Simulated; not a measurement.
Reactions of H$_{3}$InOS$_{2}$ (`[OH][In]([SH])[SH]`).

Program: an electronic-structure code. Geometries: PBE0-D4/def2-TZVP. ΔE: electronic, gas phase. CCSD(T)/CBS adds triple-zeta CCSD(T) − MP2 to the extrapolated MP2 energy (def2 sets, frozen cores). This one scheme is used for every species. DFT in def2-TZVPP. Open shells (•) are unrestricted, without spin–orbit coupling. Elements past krypton have def2 core potentials. For Br, In, W outer-core shells are correlated without core-valence functions, which leaves a few kJ/mol of doubt a bond. Scalar relativity is left out up to krypton. Each species was taken in one conformer, which may not be the lowest.

| reaction | HF/CBS(def2) (eV) | ωB97M-V (eV) | CCSD(T)/CBS(def2) (eV) |
| --- | --- | --- | --- |
| `[OH][In]([SH])[SH]` → `[OH][In][SH]`• + `[SH]`• | 2.17 | 3.23 | 3.30 |
| `[OH][In]([SH])[SH]` → `[SH][In][SH]`• + `[OH]`• | 2.33 | 3.82 | 3.98 |
| `[OH][In]([SH])[SH]` + HCl → `[SH][In]([SH])[Cl]` + H₂O | -1.09 | -0.95 | -0.93 |
| `[OH][In]([SH])[SH]` + H₂S → `[SH][In]([SH])[SH]` + H₂O | -0.66 | -0.65 | -0.67 |
| `[OH][In]([SH])[SH]` + NH₃ → `[NH2][In]([SH])[SH]` + H₂O | 0.24 | 0.22 | 0.19 |
| `[OH][In]([SH])[SH]` + `[OH][Al]([F])[SiH3]` → `[F][In]([SH])[SH]` + `[OH][Al]([OH])[SiH3]` | 0.16 | 0.18 | 0.24 |
| `[OH][In]([SH])[SH]` + `C[N](C)[W]([CH3])(=[S])=[S]` → `[CH3][In]([SH])[SH]` + `C[N](C)[W]([OH])(=[S])=[S]` | -0.57 | -0.61 | -0.53 |
| `[OH][In]([SH])[SH]` + H₂ → `[SH][InH][SH]` + H₂O | -0.14 | 0.00 | 0.07 |
| `[OH][In]([SH])[SH]` + HBr → `[OH][In]([SH])[Br]` + H₂S | -0.63 | -0.48 | -0.48 |
| `[OH][In]([SH])[SH]` + `[CH3][W]([NH2])(=[O])=[O]` → `[NH2][In]([SH])[SH]` + `[CH3][W](=[O])(=[O])[OH]` | -0.08 | -0.05 | -0.02 |

Largest T1 diagnostic: 0.023, for `[CH3][W](=[O])(=[O])[OH]`.

Wall times of runs on species here (2 to 16 atoms): PBE0-D4/def2-TZVPP single point (24 runs), 0.05 to 9.5 s each on 2 to 4 threads, plus one NVIDIA H100 GPU for 2 of the runs; PBE0-D4/def2-TZVP vibrational analysis (21 runs), 0.15 s to 4 min each on 2 to 4 threads, plus one NVIDIA H100 GPU for 2 of the runs. They ran on various AMD EPYC, Arm Neoverse and Intel Xeon processors (where recorded). Some hosts and some GPUs were shared, and the program was a development build.
